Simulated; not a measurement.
Input (RI-MP2/def2-TZVPP):
A basis named .json is the Basis Set Exchange file of that set.

Input:
```yaml
crystal:
  periodic: [false, false, false]
  atoms:
    - {symbol: Zn, position_ang: [-0.87174467, -0.03615657, 0.06869628]}
    - {symbol: Br, position_ang: [0.19900499, 1.69683935, -1.36015227]}
    - {symbol: Br, position_ang: [0.54820473, -1.66584801, 1.30126975]}
basis:
  gaussian:
    orbitals: def2-TZVPP
    fitting: {mean_field: def2-universal-jkfit, correlation: def2-TZVPP-RIFIT.json}
total_charge: -1
magnetization: {spin_polarized: true, initial_magnetization: 1}
correlation: {method: mp2, electrons: outside_noble_gas}
```

Output:

```
Functional definition: HF
integrals: 0.15 GiB planned
796 factors; integrals over basis functions are off by at most 6.5e-1 eV
537 factors; integrals over basis functions are off by at most 1.7e2 eV
mean field: 1.05 GiB planned
mean field evaluation 1: about -188378.1881 eV, gradient 9.5e0 eV
mean field evaluation 2: about -188378.9150 eV, gradient 7.2e0 eV
mean field evaluation 4: about -188379.1620 eV, gradient 1.2e0 eV
mean field evaluation 8: about -188379.2009 eV, gradient 2.6e-6 eV
mean field -188379.20090271 eV, -6922.8079451661 hartree, gradient 2.6e-6 eV, S^2 0.754017; 0 other end points of the search recorded, 0 dependent functions left out
37 core orbitals not correlated
reference -188379.20090271 eV, -6922.8079451661 hartree; 14, 13 occupied and 109, 110 virtual orbitals, 537 factors
second order -22.01664838 eV of doubles, -0.00000000 eV of singles
Total energy: -188401.21755109 eV, -6923.6170420705 hartree
```

The spin state was set by rule; other spins were not relaxed.
